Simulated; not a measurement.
The numbers below are computed, except where a source is named.
Task: All-electron atom: Bh15+ in [Rn] 5f6 (the NIST ground configuration). Code: a radial shooting solver on a logarithmic mesh with Libxc functionals. Model: Dirac Kohn-Sham, SOGGA, spin-unpolarised, spherical densities, point nucleus; open shells fill j = l - 1/2 first. Some entries of the table are withheld. Estimate them.

orbital  occ.  eigenvalue (eV)  <r> (bohr)
1s1/2       2        -170432.2     0.01063
2s1/2       2        -34132.13     0.04374
2p1/2       2        -33033.06     0.03451
2p3/2       4        -24618.43     0.04707
3s1/2       2        -9256.890      0.1154
3p1/2       2        -8767.104      0.1074
3p3/2       4        -6752.662      0.1297
3d3/2       4        -6044.177         (1)
3d5/2       6        -5682.220         (2)
4s1/2       2        -2800.037      0.2478
4p1/2       2        -2572.234         (3)
4p3/2       4        -2007.438         (4)
4d3/2       4        -1668.206      0.2776
4d5/2       6        -1573.023      0.2889
4f5/2       6        -1127.344      0.2687
4f7/2       8        -1099.809      0.2740
5s1/2       2        -921.1951      0.4918
5p1/2       2        -823.1325      0.5022
5p3/2       4        -662.6753      0.5804
5d3/2       4        -522.2864      0.6132
5d5/2       6        -497.9759      0.6357
6s1/2       2        -368.0810      0.9455
5f5/2       6        -330.9031      0.7153
6p1/2       2        -330.0020      0.9917
5f7/2       0        -325.4646      0.7270
6p3/2       4        -285.1046       1.127
6d3/2       0        -232.5084       1.249
6d5/2       0        -225.9588       1.285
7s1/2       0        -195.7271       1.645
7p1/2       0        -179.3110       1.733
6f5/2       0        -167.2650       1.536
6f7/2       0        -165.7950       1.551
7p3/2       0        -161.7450       1.911

Result: 
(1) 3d3/2 <r> (bohr): 0.1109
(2) 3d5/2 <r> (bohr): 0.1171
(3) 4p1/2 <r> (bohr): 0.2443
(4) 4p3/2 <r> (bohr): 0.2857

Run time: the run behind this took 0.43 s of wall time on one thread (processor not recorded).
